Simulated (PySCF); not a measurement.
Molfile (atoms numbered from 1):
```
C3H9O4P
     RDKit          3D

 17 16  0  0  0  0  0  0  0  0999 V2000
    2.3130   -1.1520    0.0240 C   0  0  0  0  0  0  0  0  0  0  0  0
    0.9664   -1.0538   -0.4104 O   0  0  0  0  0  0  0  0  0  0  0  0
    0.0021    0.0260    0.2720 P   0  0  0  0  0  5  0  0  0  0  0  0
    0.1138    0.1582    1.7405 O   0  0  0  0  0  0  0  0  0  0  0  0
   -1.4316   -0.4001   -0.2967 O   0  0  0  0  0  0  0  0  0  0  0  0
   -2.1332   -1.4711    0.3121 C   0  0  0  0  0  0  0  0  0  0  0  0
    0.3145    1.3438   -0.5783 O   0  0  0  0  0  0  0  0  0  0  0  0
   -0.2037    2.5908   -0.1455 C   0  0  0  0  0  0  0  0  0  0  0  0
    2.9276   -0.3697   -0.4486 H   0  0  0  0  0  0  0  0  0  0  0  0
    2.3776   -1.0561    1.1187 H   0  0  0  0  0  0  0  0  0  0  0  0
    2.6857   -2.1381   -0.2831 H   0  0  0  0  0  0  0  0  0  0  0  0
   -1.7385   -2.4378   -0.0385 H   0  0  0  0  0  0  0  0  0  0  0  0
   -3.1865   -1.3825    0.0163 H   0  0  0  0  0  0  0  0  0  0  0  0
   -2.0524   -1.4187    1.4090 H   0  0  0  0  0  0  0  0  0  0  0  0
   -0.1502    2.6770    0.9507 H   0  0  0  0  0  0  0  0  0  0  0  0
    0.4067    3.3783   -0.6065 H   0  0  0  0  0  0  0  0  0  0  0  0
   -1.2495    2.7058   -0.4713 H   0  0  0  0  0  0  0  0  0  0  0  0
  1  2  1  0
  2  3  1  0
  3  4  2  0
  3  5  1  0
  5  6  1  0
  3  7  1  0
  7  8  1  0
  1  9  1  0
  1 10  1  0
  1 11  1  0
  6 12  1  0
  6 13  1  0
  6 14  1  0
  8 15  1  0
  8 16  1  0
  8 17  1  0
M  END
```

Geometry: PBE0-D3(BJ)/def2-SVP; GIAO absolute shieldings from PySCF, gas phase, non-relativistic, averaged over equivalent atoms.

At PBE0/cc-pVDZ (161 basis functions, 26 s wall time on 1 thread of an Arm Neoverse V1, shared host):
| atoms | σ (ppm) |
| --- | --- |
| C1/C6/C8 | 147.0 |
| O4 | 229.7 |
| O2/O5/O7 | 269.2 |
| P3 | 385.9 |
| H9/H10/H11/H12/H13/H14/H15/H16/H17 | 27.78 |

Q: What do these become at PBE0/def2-TZVP?

A: 
```tsv
atoms	σ at PBE0/def2-TZVP	change
C1/C6/C8	134.0	-13.0
O4	208.5	-21.2
O2/O5/O7	252.9	-16.3
P3	282.1	-103.8
H9/H10/H11/H12/H13/H14/H15/H16/H17	27.87	+0.09
```

The largest change is at P3 (phosphorus bonded to 4 O). Cost: 308 basis functions, 88 s wall time on 1 thread of an Arm Neoverse V1, shared host.
